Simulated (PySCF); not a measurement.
The aim was a calculation of norbornadiene (C7H8), singlet, at a GFN2-xTB geometry with CCSD/STO-3G in PySCF.

PySCF was given this input:
```python
from pyscf import gto, scf, cc

mol = gto.Mole()
mol.atom = '''
C     1.26683248   -0.42587208    0.62680556
C     0.89168852    0.82650885    0.83719261
C    -0.27704302    1.10829002   -0.09587700
C    -1.40792330    0.21291814    0.38927447
C    -1.03277934   -1.03946279    0.17888741
C     0.35271100   -0.99408137   -0.44905367
C     0.18130047    0.27364395   -1.30565395
H     2.03257531   -0.99489330    1.11860469
H     1.27385789    1.53800964    1.54410621
H    -0.52455777    2.15356942   -0.25703564
H    -1.67719748    0.32392813    0.52656768
H    -1.54678647   -1.94995151    0.42141699
H     0.69056719   -1.90300486   -0.93849820
H    -0.58178580    0.17473263   -2.07752916
H     1.11291274    0.62691820   -1.74743596
'''
mol.basis = 'sto-3g'
mol.charge = 0
mol.spin = 0
mol.verbose = 4
mol.build()

mf = scf.RHF(mol)
mf.kernel()

mycc = cc.CCSD(mf)
mycc.kernel()
print('E(CCSD) = %.10f' % mycc.e_tot)
```

It wrote (shortened):

```
PySCF version 2.14.0

[INPUT] verbose = 4
[INPUT] num. atoms = 15
[INPUT] num. electrons = 50
[INPUT] charge = 0
[INPUT] spin (= nelec alpha-beta = 2S) = 0
[INPUT] symmetry False subgroup None
[INPUT] Mole.unit = angstrom
[INPUT] Symbol           X                Y                Z      unit          X                Y                Z       unit  Magmom
[...]
nuclear repulsion = 299.973827108833
number of shells = 29
number of NR pGTOs = 129
number of NR cGTOs = 43
basis = sto-3g
ecp = {}

******** <class 'pyscf.scf.hf.RHF'> ********
method = RHF
initial guess = minao
damping factor = 0
level_shift factor = 0
DIIS = <class 'pyscf.scf.diis.CDIIS'>
diis_start_cycle = 1
diis_space = 8
diis_damp = 0
SCF conv_tol = 1e-09
SCF conv_tol_grad = None
SCF max_cycles = 50
direct_scf = True
direct_scf_tol = 1e-13
Set gradient conv threshold to 3.16228e-05
Initial guess from minao.
init E= -267.357575743644
[...]
cycle= 1 E= -263.215451686166  delta_E= 4.14  |g|= 0.446  |ddm|= 5.35
[...]
cycle= 2 E= -263.28270721003  delta_E= -0.0673  |g|= 0.211  |ddm|= 0.886
[...]
cycle= 3 E= -263.294811034422  delta_E= -0.0121  |g|= 0.051  |ddm|= 0.355
[...]
cycle= 4 E= -263.295939739969  delta_E= -0.00113  |g|= 0.0124  |ddm|= 0.102
[...]
cycle= 5 E= -263.295993785621  delta_E= -5.4e-05  |g|= 0.00375  |ddm|= 0.0184
[...]
cycle= 6 E= -263.29600165023  delta_E= -7.86e-06  |g|= 0.00162  |ddm|= 0.00765
[...]
cycle= 7 E= -263.296003910895  delta_E= -2.26e-06  |g|= 0.000585  |ddm|= 0.00511
[...]
cycle= 8 E= -263.296004199459  delta_E= -2.89e-07  |g|= 0.00014  |ddm|= 0.00202
[...]
cycle= 9 E= -263.296004218891  delta_E= -1.94e-08  |g|= 3.93e-05  |ddm|= 0.000488
[...]
cycle= 10 E= -263.29600422003  delta_E= -1.14e-09  |g|= 1.31e-05  |ddm|= 0.00011
[...]
cycle= 11 E= -263.296004220146  delta_E= -1.15e-10  |g|= 3.73e-06  |ddm|= 3.47e-05
[...]
Extra cycle  E= -263.296004220153  delta_E= -7.5e-12  |g|= 1.59e-06  |ddm|= 6.85e-06
converged SCF energy = -263.296004220153

******** <class 'pyscf.cc.ccsd.CCSD'> ********
CC2 = 0
CCSD nocc = 25, nmo = 43
max_cycle = 50
direct = 0
conv_tol = 1e-07
conv_tol_normt = 1e-05
diis_space = 6
diis_start_cycle = 0
diis_start_energy_diff = 1e+09
Init t2, MP2 energy = -263.677966661273  E_corr(MP2) -0.381962441120314
Init E_corr(CCSD) = -0.381962441121855
cycle = 1  E_corr(CCSD) = -0.439850164404575  dE = -0.0578877233  norm(t1,t2) = 0.0758409
cycle = 2  E_corr(CCSD) = -0.459290006889936  dE = -0.0194398425  norm(t1,t2) = 0.0328009
cycle = 3  E_corr(CCSD) = -0.473563258628621  dE = -0.0142732517  norm(t1,t2) = 0.0171048
cycle = 4  E_corr(CCSD) = -0.474145281732175  dE = -0.000582023104  norm(t1,t2) = 0.00364274
cycle = 5  E_corr(CCSD) = -0.473789304553264  dE = 0.000355977179  norm(t1,t2) = 0.00114045
cycle = 6  E_corr(CCSD) = -0.473760031789805  dE = 2.92727635e-05  norm(t1,t2) = 0.00026066
cycle = 7  E_corr(CCSD) = -0.473749480295219  dE = 1.05514946e-05  norm(t1,t2) = 0.000114617
cycle = 8  E_corr(CCSD) = -0.473750087958749  dE = -6.0766353e-07  norm(t1,t2) = 5.04422e-05
cycle = 9  E_corr(CCSD) = -0.473751962311814  dE = -1.87435307e-06  norm(t1,t2) = 2.48477e-05
cycle = 10  E_corr(CCSD) = -0.473752036544159  dE = -7.4232345e-08  norm(t1,t2) = 8.17996e-06
CCSD converged
E(CCSD) = -263.7697562566972  E_corr = -0.4737520365441593
E(CCSD) = -263.7697562567
```

Question: What went wrong, and how is it mended?

Answer: Atom 11 was placed far too close to atom 4. The run ends without an error, but with the wrong result: -263.76976 Eh against -266.90964 Eh for the correct input (3.14 Eh). Signs: nuclear repulsion 299.97 Eh in place of 290.91 Eh. Mend: move it back to a bonding distance.
```diff
 mol.atom = '''
-C     1.26683248   -0.42587208    0.62680556
-C     0.89168852    0.82650885    0.83719261
-C    -0.27704302    1.10829002   -0.09587700
-C    -1.40792330    0.21291814    0.38927447
-C    -1.03277934   -1.03946279    0.17888741
-C     0.35271100   -0.99408137   -0.44905367
-C     0.18130047    0.27364395   -1.30565395
-H     2.03257531   -0.99489330    1.11860469
-H     1.27385789    1.53800964    1.54410621
-H    -0.52455777    2.15356942   -0.25703564
-H    -1.67719748    0.32392813    0.52656768
-H    -1.54678647   -1.94995151    0.42141699
-H     0.69056719   -1.90300486   -0.93849820
-H    -0.58178580    0.17473263   -2.07752916
-H     1.11291274    0.62691820   -1.74743596
+    C     1.266832   -0.425872    0.626806
+    C     0.891689    0.826509    0.837193
+    C    -0.277043    1.108290   -0.095877
+    C    -1.407923    0.212918    0.389274
+    C    -1.032779   -1.039463    0.178887
+    C     0.352711   -0.994081   -0.449054
+    C     0.181300    0.273644   -1.305654
+    H     2.032575   -0.994893    1.118605
+    H     1.273858    1.538010    1.544106
+    H    -0.524558    2.153569   -0.257036
+    H    -2.305504    0.582951    0.846919
+    H    -1.546786   -1.949952    0.421417
+    H     0.690567   -1.903005   -0.938498
+    H    -0.581786    0.174733   -2.077529
+    H     1.112913    0.626918   -1.747436
 '''
```
